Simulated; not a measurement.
All-electron atom: U86+ in [He] 2s2 2p2 (the NIST ground configuration).

Method: Dirac Kohn-Sham, PBE, spin-unpolarised, spherical densities, point nucleus; open shells are shared between the two j in proportion to 2j + 1; computed with a radial shooting solver on a logarithmic mesh with Libxc functionals.

Energy parts (Ry):
total: -28339.2586
kinetic: 37891.6687
electron-nucleus: -66938.9029
Hartree: 954.5156
exchange-correlation: -246.5401

Orbitals (lengths in bohr, moments of r in powers of bohr; r(max) is where P^2 peaks; r(90%) holds 90 % of the orbital's charge):
orbital      occ.  eigenvalue (Ry)  r(90%)  <1/r>    r(max)
1s1/2           2        -9336.977  0.0252  123.3  0.008099
2s1/2           2        -2312.227  0.0865  32.17   0.04764
2p1/2    0.666667        -2280.278  0.0745  31.97   0.03378
2p3/2     1.33333        -1975.833  0.0868  23.60   0.04233
3s1/2           0        -971.8799   0.193  13.04    0.1266
3p1/2           0        -961.5657   0.183  12.96    0.1156
3p3/2           0        -873.2029   0.201  10.53    0.1301

The highest occupied level is 2p3/2 at -26883 eV. The density falls to 0.001 e/bohr^3 at r = 0.24 bohr.

Run time: the calculation behind this took 0.04 s of wall time on one thread (processor not recorded).
